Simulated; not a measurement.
`O=C=[N][AlH][F]` + CH₃SH → `[F][AlH][CH2]S` + `N=C=O`  (formal exchange of groups at the Al–N bond)

Computed with an electronic-structure code on PBE0-D4/def2-TZVP structures; ΔE is electronic, products minus reactants. CCSD(T)/CBS adds triple-zeta CCSD(T) − MP2 to the extrapolated MP2 energy (def2 sets, frozen cores). This one scheme is used for every species. DFT in def2-TZVPP. Each species was taken in one conformer, which may not be the lowest.

```json
{"species": "`O=C=[N][AlH][F]`", "CAM-B3LYP-D4 energy (Eh)": "-511.13804"}
{"species": "CH₃SH", "CAM-B3LYP-D4 energy (Eh)": "-438.71579"}
{"species": "`[F][AlH][CH2]S`", "CAM-B3LYP-D4 energy (Eh)": "-781.10397"}
{"species": "`N=C=O`", "CAM-B3LYP-D4 energy (Eh)": "-168.69081"}
```

Question: Work out ΔE.

Answer: ΔE = (-781.10397) + (-168.69081) − (-511.13804) − (-438.71579) = 0.05905 Eh = +155.0 kJ/mol. CCSD(T)/CBS gives +150.9 kJ/mol.

Largest T1 diagnostic among the species: 0.018.

From PBE to PBE0 (25 % exact exchange), in def2-TZVPP and without D4, ΔE moves by +7.5 kJ/mol. In def2-TZVPP, CCSD(T) changes the Hartree–Fock value by −23.9 kJ/mol (the triples alone add −3.8 kJ/mol) and MP2 changes it by −21.2 kJ/mol. At CCSD(T), def2-SVP lies +9.7 kJ/mol from the extrapolated value and def2-TZVPP +2.1 kJ/mol.

Wall times of runs on species here (4 to 8 atoms): CCSD(T)/def2-SVP single point (4 runs), 0.2 to 2.8 s each; PBE0-D4/def2-TZVP vibrational analysis (4 runs), 7.5 s to 2 min each. They ran on 2 to 4 threads of various AMD EPYC, Arm Neoverse and Intel Xeon processors (where recorded). Some hosts were shared with other jobs. The program was a development build.
